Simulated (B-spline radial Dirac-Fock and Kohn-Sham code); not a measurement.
## Subshell photoionisation cross sections of Ra against photon energy

System: the free radium atom, [Rn] 7s2.

Model: Dirac-Hartree-Slater photoionisation with all multipoles and Dirac-Fock thresholds. Program: a radial finite-basis atomic code. Values are in kb; a dash marks an energy below the computed threshold. Values for outer subshells far above threshold carry numerical ripple of a few per cent.

```csv
hν (eV),3p3/2,4s,4p3/2,5p1/2,5p3/2
200,–,–,–,–,349
300,–,–,–,67.9,197
400,–,–,–,35.8,145
600,–,–,–,21.9,92.0
800,–,–,–,16.7,63.4
1000,–,–,161,13.3,46.2
1253.6,–,33.4,126,10.5,33.3
1486.9,–,28.0,102,8.75,25.8
2000,–,19.8,67.4,6.02,16.0
2984.4,–,11.3,35.2,3.43,7.99
4000,76.7,7.27,21.0,2.20,4.69
5414.7,45.1,4.39,11.7,1.31,2.58
6000,37.2,3.68,9.46,1.09,2.09
8047.8,20.4,2.21,5.10,0.636,1.12
9251.7,15.1,1.72,3.77,0.485,0.824
12000,8.41,1.05,2.07,0.283,0.453
15000,4.92,0.681,1.21,0.175,0.264
17479.3,3.36,0.505,0.826,0.125,0.181
22162.9,1.82,0.314,0.452,0.0726,0.0991
30000,0.808,0.167,0.201,0.0349,0.0443
40000,0.360,0.0896,0.0903,0.0169,0.0199
59318.2,0.114,0.0372,0.0289,0.00604,0.00638
80000,0.0462,0.0186,0.0118,0.00269,0.00262
100000,0.0233,0.0110,0.00599,0.00145,0.00133
150000,0.00665,0.00410,0.00172,0.000469,0.000382
200000,0.00274,0.00202,0.000711,0.000210,0.000158
```

At 200000 eV the multipoles beyond E1 give 52.2 % of 3p3/2, 31.6 % of 4s, 52.0 % of 4p3/2, 49.6 % of 5p1/2, 51.9 % of 5p3/2.
